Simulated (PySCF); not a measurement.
Delta-SCF ions had no search for a lower state. Excitations are Tamm–Dancoff values on a coarser integration grid. The basis has no diffuse functions, so Rydberg states are missing or too high.

**C6H18InN3, SMILES `C[N]([In]([N](C)C)[N](C)C)C` (charge 0, multiplicity 1)**

All values below come from TPSSh-D3(BJ)/def2-TZVP // PBE0-D3(BJ)/def2-SVP (PySCF 2.14.0).

```json
{
  "HOMO": "-4.95 eV",
  "dipole_moment": "0.33 D",
  "HOMO–LUMO gap": "3.86 eV",
  "LUMO": "-1.09 eV",
  "S1 excitation (TDA)": "3.41 eV",
  "S1 oscillator strength": "0.013",
  "brightest of the four lowest singlets (TDA)": "4.32 eV",
  "T1 excitation (TDA)": "3.04 eV",
  "S1–T1 gap (TDA)": "0.37 eV",
  "vertical ionisation energy (Delta-SCF)": "6.83 eV",
  "total_energy": "-16162.68 eV",
  "cost": "very roughly 80 core-minutes"
}
```

```xyz
28

C      1.7347     2.5032     0.2454
N      0.4355     1.9842    -0.0750
C     -0.4376     2.9488    -0.6807
In     0.0003    -0.0003     0.0068
N      1.5025    -1.3602     0.1740
C      2.8052    -1.1556    -0.3925
C      1.2849    -2.6957     0.6525
N     -1.9352    -0.6054     0.1547
C     -2.3833    -1.8987    -0.2767
C     -3.0036     0.2995     0.4704
H      1.6679     3.3691     0.9375
H      2.3577     1.7439     0.7434
H      2.2952     2.8583    -0.6474
H     -0.0361     3.3536    -1.6354
H     -0.6094     3.8232    -0.0175
H     -1.4242     2.5140    -0.9049
H      2.9340    -0.1192    -0.7416
H      3.6114    -1.3543     0.3453
H      3.0056    -1.8190    -1.2622
H      1.3596    -3.4639    -0.1486
H      0.2905    -2.7989     1.1142
H      2.0299    -2.9776     1.4264
H     -1.5352    -2.5638    -0.5028
H     -3.0136    -1.8531    -1.1917
H     -2.9957    -2.4033     0.5005
H     -2.6171     1.2644     0.8340
H     -3.6587    -0.1068     1.2698
H     -3.6651     0.5136    -0.3980
```
Charge 0, spin multiplicity 1.
